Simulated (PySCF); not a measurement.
# MP2 beside CCSD(T) along the sixth-period p block: bonds to Cl

MP2 and CCSD(T) in PySCF with def2-SVP on every atom (core potentials on Tl, Pb, Bi, At), for the lowest determinant that a PBE0 search found; no spin–orbit coupling.

| molecule | state (unpaired electrons) | MP2 Re (Å) | MP2 ωe (cm⁻¹) | MP2 De (eV) | CCSD(T) Re (Å) | CCSD(T) ωe (cm⁻¹) | CCSD(T) De (eV) |
| --- | --- | --- | --- | --- | --- | --- | --- |
| TlCl | singlet (closed shell) | 2.509 | 307 | 4.01 | 2.520 | 302 | 3.88 |
| PbCl | doublet (π ↑) | 2.487 | 331 | 3.24 | 2.499 | 324 | 3.15 |
| BiCl | triplet (π ↑↑) | 2.475 | 344 | 2.34 | 2.490 | 332 | 2.28 |
| AtCl | singlet (closed shell) | 2.471 | 355 | 1.73 | ? | ? | ? |

(1) Estimate the CCSD(T) values of AtCl by adding the mean shift from MP2 to CCSD(T) of the other rows, and compare with the calculation.

(2) What are the mean differences of MP2 from CCSD(T) over the whole series?

In a basis of this size CCSD(T) is itself not converged; it tends to give bonds that are too long and too weak.

Correlated steps freeze 9 core orbitals. Correlated levels converge slowly with the basis: in double zeta they bind strong bonds too weakly, by up to about 1 eV, and carry superposition errors of some tenths. Spin–orbit coupling is left out, which matters for elements this heavy, above all for dissociation energies. Where the molecule has an RHF reference, its open-shell atoms are computed with UHF. States were picked by a PBE0 search and need not be the measured ground states.

Results:

(1) The mean shifts are +1.3 pm, -8 cm⁻¹ and -0.09 eV, which give 2.484 Å, 347 cm⁻¹ and 1.64 eV. CCSD(T)/def2-SVP gives Re = 2.498 Å, ωe = 329 cm⁻¹, De = 1.69 eV.

(2) Re -1.6 pm, ωe +12 cm⁻¹, De +0.08 eV.
